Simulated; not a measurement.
The same ligand exchange along the group F, Cl, Br.

Computed with an electronic-structure code on PBE0-D4/def2-TZVP structures; ΔE is electronic, products minus reactants. CCSD(T)/CBS adds triple-zeta CCSD(T) − MP2 to the extrapolated MP2 energy (def2 sets, frozen cores). This one scheme is used for every species. DFT in def2-TZVPP. For Br outer-core shells are correlated without core-valence functions, which leaves a few kJ/mol of doubt a bond. Scalar relativity is left out up to krypton. One conformer a species, not always the lowest. Close contacts that the SMILES don't draw, and that count in the energies: Br···Al 2.67 Å in `[CH3][AlH][SiH2]Br`.

```tsv
reaction	B2PLYP (kJ/mol)	CCSD/CBS(def2) (kJ/mol)	HF/CBS(def2) (kJ/mol)	CCSD(T)/CBS(def2) (kJ/mol)
`[CH3][AlH][SiH2]F` + `NBO` → `[CH3][AlH][O]BN` + `F[SiH3]`	-161	-157	-175	-155
`[CH3][AlH][SiH2]Cl` + `NBO` → `[CH3][AlH][O]BN` + `[SiH3]Cl`	-151	-146	-165	-143
`[CH3][AlH][SiH2]Br` + `NBO` → `[CH3][AlH][O]BN` + `[SiH3]Br`	-145	-141	-176	-134
```

Largest T1 diagnostic: 0.012, for `[CH3][AlH][O]BN`.

Wall-clock times of runs on species here: CCSD(T)/def2-TZVPP single point (8 runs), 1.4 s to 9.3 min each. They ran on 2 to 4 threads of various AMD EPYC and Arm Neoverse processors (where recorded). Some shared hosts; development build.
